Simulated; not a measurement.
Sm4+, configuration [Kr] 4d10 4f5 5s1 5p6 (not the ground configuration).

Method: Dirac Kohn-Sham, PBEsol, spin-unpolarised, spherical densities, point nucleus; open shells fill j = l - 1/2 first; computed with a radial shooting solver on a logarithmic mesh with Libxc functionals.

Energy parts (hartree):
total: -10426.5098
kinetic: 11306.1894
electron-nucleus: -25454.1717
Hartree: 3952.5726
exchange-correlation: -231.1000

Orbitals (lengths in bohr, moments of r in powers of bohr; r(90%) holds 90 % of the orbital's charge):
\begin{tabular}{lrrrr}
orbital & occ. & eigenvalue (hartree) & r(90%) & small-component weight \\ \hline
1s1/2 & 2 & -1714.776 & 0.0411 & 5.31e-02 \\
2s1/2 & 2 & -281.5523 & 0.150 & 1.17e-02 \\
2p1/2 & 2 & -266.9753 & 0.133 & 1.17e-02 \\
2p3/2 & 4 & -244.8353 & 0.142 & 1.09e-02 \\
3s1/2 & 2 & -63.05785 & 0.374 & 3.65e-03 \\
3p1/2 & 2 & -56.78575 & 0.367 & 3.60e-03 \\
3p3/2 & 4 & -52.30385 & 0.385 & 3.37e-03 \\
3d3/2 & 4 & -41.42214 & 0.357 & 3.25e-03 \\
3d5/2 & 6 & -40.44852 & 0.363 & 3.19e-03 \\
4s1/2 & 2 & -13.92138 & 0.831 & 1.15e-03 \\
4p1/2 & 2 & -11.51564 & 0.862 & 1.08e-03 \\
4p3/2 & 4 & -10.52581 & 0.903 & 1.00e-03 \\
4d3/2 & 4 & -6.56332 & 0.994 & 8.46e-04 \\
4d5/2 & 6 & -6.38560 & 1.01 & 8.26e-04 \\
4f5/2 & 5 & -1.77920 & 1.47 & 4.89e-04 \\
4f7/2 & 0 & -1.75643 & 1.49 & 4.82e-04 \\
5s1/2 & 1 & -3.15011 & 1.93 & 2.66e-04 \\
5p1/2 & 2 & -2.45940 & 2.14 & 2.21e-04 \\
5p3/2 & 4 & -2.30359 & 2.25 & 2.03e-04 \\
5d3/2 & 0 & -1.34670 & 2.95 & 1.24e-04 \\
5d5/2 & 0 & -1.32793 & 2.99 & 1.21e-04 \\
6s1/2 & 0 & -1.13118 & 4.12 & 7.25e-05 \\
6p1/2 & 0 & -0.93148 & 4.63 & 6.02e-05 \\
6p3/2 & 0 & -0.89574 & 4.79 & 5.70e-05 \\
\end{tabular}

The highest occupied level is 4f5/2 at -48.414 eV. The density falls to 0.001 e/bohr^3 at r = 3.18 bohr. Summed over all electrons, <r^2> = 32.58 bohr^2, which gives a Langevin (diamagnetic) susceptibility term of -25.8 x 10^-6 cm^3/mol.

Run time: the calculation behind this took 0.18 s (wall time) on one thread of Arm Neoverse V2. The host was shared with other jobs.
